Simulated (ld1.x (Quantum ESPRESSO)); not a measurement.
## actinium: variants of one TM potential

Base potential:

ld1.x (Quantum ESPRESSO) 7.5 input, shortened:

```
&input
   title='Ac', zed=89., rel=1, dft='REVPBE', iswitch=3,
   config='[Rn] 5f-2 6d1 7s1.75 7p0.25'
 /
 &inputp
   pseudotype=2, tm=.true., lloc=0,
   nlcc=.true., rcore=1.80
 /
4
7P  2  1   0.25   0.00  3.95  3.95  0.0
6D  3  2   1.00   0.00  3.35  3.35  0.0
5F  4  3  -2.00   0.20  3.75  3.75  0.0
7S  1  0   1.75   0.00  3.95  3.95  0.0
 &test
   configts(1)='6d1 7s1.75 7p0.25'
 /
```

All-electron outer shells of the reference configuration (revPBE, scalar-relativistic, ld1.x):

| shell | level (eV) | outermost node (bohr) | outermost maximum (bohr) |
| --- | --- | --- | --- |
| 6p | -20.44 | 0.95 | 1.75 |
| 7s | -4.10 | 1.90 | 3.76 |
| 6d | -2.46 | 1.17 | 2.62 |
| 7p | -1.32 | 2.40 | 5.20 |

Cutoffs, loose and tight: the cutoffs (Ry, on a coarse ladder) from which the occupation-weighted sum of valence levels, in a spherical-Bessel basis at the reference potential, stays within 10 and 1 mRy of its value at 400 Ry. They do not see the model core or the augmentation charge, which bear on the density cutoff. Test errors are all-electron minus pseudo excitation energies from the reference, over the configurations 6d1 7s2 7p0; 6d1 7s1 7p0; 6d1 7s0 7p0; 6d1.5 7s1.5 7p0; 6d2 7s1 7p0; 6d2 7s0 7p0; 6d1 7s0 7p1. A dash means not determined; rows that change the core or the reference have their own tests.

| change | outcome | cutoff, loose | cutoff, tight | bound ghosts | largest test error (meV) |
| --- | --- | --- | --- | --- | --- |
| base | generated | 8 Ry | 8 Ry | none | -74 |
| wave 6d (bound): rc 3.35 bohr becomes 6d (bound): rc 2.58 bohr | generated | 8 Ry | 10 Ry | none | -74 |
| wave 6d (bound): rc 3.35 bohr becomes 6d (bound): rc 2.98 bohr | generated | 8 Ry | 8 Ry | none | -74 |
| wave 6d (bound): rc 3.35 bohr becomes 6d (bound): rc 3.16 bohr | generated | 8 Ry | 8 Ry | none | -74 |
| wave 6d (bound): rc 3.35 bohr becomes 6d (bound): rc 3.64 bohr | generated | 8 Ry | 10 Ry | none | -74 |
| wave 6d (bound): rc 3.35 bohr becomes 6d (bound): rc 3.88 bohr | generated | 8 Ry | 10 Ry | none | -74 |
| wave 6d (bound): rc 3.35 bohr becomes 6d (bound): rc 4.22 bohr | generated | 8 Ry | 8 Ry | none | -75 |
| wave 6d (bound): rc 3.35 bohr becomes 6d (bound): rc 4.74 bohr | generated | 6 Ry | 8 Ry | none | -80 |
| wave 6d (bound): rc 3.35 bohr becomes 6d (bound): rc 5.00 bohr | generated | 6 Ry | 8 Ry | none | -84 |

(1) What comes out with this change to the base: wave 6d (bound): rc 3.35 bohr becomes 6d (bound): rc 2.16 bohr?

Results:

(1) outcome: generated; cutoff, loose: 8 Ry; cutoff, tight: 30 Ry; bound ghosts: none; largest test error (meV): -74.

Reading the sweep of the d radius (base included, trends over the rows without a ghost): The loose cutoff falls from 8 Ry at 2.16 to 6 Ry at 5 bohr. A larger radius leaves more room for a smooth pseudo-wave, so fewer plane waves are needed; a smaller one forces it to follow the all-electron wave where it bends sharply. The median size of the test errors (rows with all tests solved) stays near 25.4 meV.

Timing: 10 timed runs behind this took 2.1 to 2.2 s of wall time each (median 2.2 s), on one thread (processor not recorded).
